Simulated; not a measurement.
`[CH3][SnH]([CH3])[CH3]` + `C=C(O)S` → `C=C(S)OC` + `[CH3][SnH2][CH3]`  (substitution at a C–Sn bond)

Gas-phase electronic energies from the program, PBE0-D4/def2-TZVP geometries. CBS: MP2 limit from def2 TZ/QZ plus the TZ coupled-cluster correction, frozen cores. Functionals use def2-TZVPP. def2 core potentials past Kr. For Sn outer-core shells are correlated without core-valence functions, which leaves a few kJ/mol of doubt a bond. One conformer a species, not always the lowest.

```
          level  ΔE (kcal/mol)
         PBE-D4           15.3
        ωB97X-V           14.1
            PBE           15.4
         r2SCAN           15.0
           PBE0           15.2
  HF/def2-TZVPP           12.4
 MP2/def2-TZVPP           17.1
CCSD/def2-TZVPP           15.5
```

Problem. What does CCSD(T)/CBS give? (Estimate.)

Solution. Computed: +17.3 kcal/mol. The listed levels differ from it by -2.0, -3.2, -1.9, -2.3, -2.1, -4.9, -0.2, -1.8 kcal/mol.

Largest T1 diagnostic among the species: 0.012.

In def2-TZVPP, CCSD(T) changes the Hartree–Fock value by +3.3 kcal/mol (the triples alone add +0.2 kcal/mol) and MP2 changes it by +4.8 kcal/mol.

CCSD(T)/CBS has its own doubt, a few kJ/mol and more with outer-core shells, so smaller differences from it don't rank the levels.

Wall times of runs on species here (8 to 14 atoms): PBE-D4/def2-TZVPP single point (4 runs), 1.1 to 2.7 s each; PBE0-D4/def2-TZVP vibrational analysis (3 runs), 62 s to 3.5 min each. They ran on 2 to 4 threads of various Arm Neoverse and Intel Xeon processors (where recorded). Some hosts were shared with other jobs. The program was a development build.
